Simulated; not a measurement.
Species: Ar7+. Configuration: [Ne] 3s1 (the NIST ground configuration).

Calculated with a radial shooting solver on a logarithmic mesh with Libxc functionals: non-relativistic Kohn-Sham, BP86, spin-polarised, spherical densities, point nucleus; open shells are filled with parallel spins first.

Energy parts (eV):
| part | energy |
|---|---|
| total | -13923.158 |
| kinetic | 13913.337 |
| electron-nucleus | -31511.721 |
| Hartree | 4415.963 |
| exchange-correlation | -740.737 |

Orbitals (lengths in bohr, moments of r in powers of bohr; r(max) is where P^2 peaks):
\begin{tabular}{lrrr}
orbital & occ. & eigenvalue (eV) & r(max) \\ \hline
1s up & 1 & -3254.602 & 0.05651 \\
1s down & 1 & -3254.205 & 0.05652 \\
2s up & 1 & -432.9493 & 0.3390 \\
2s down & 1 & -432.3753 & 0.3391 \\
2p up & 3 & -368.9276 & 0.2795 \\
2p down & 3 & -368.3789 & 0.2795 \\
3s up & 1 & -135.4757 & 1.059 \\
3s down & 0 & -131.3739 & 1.055 \\
\end{tabular}

The highest occupied level is 3s up at -135.48 eV. Spin moment in Bohr magnetons: 1.

Cost: the calculation behind this took 0.1 s on one thread (processor not recorded).
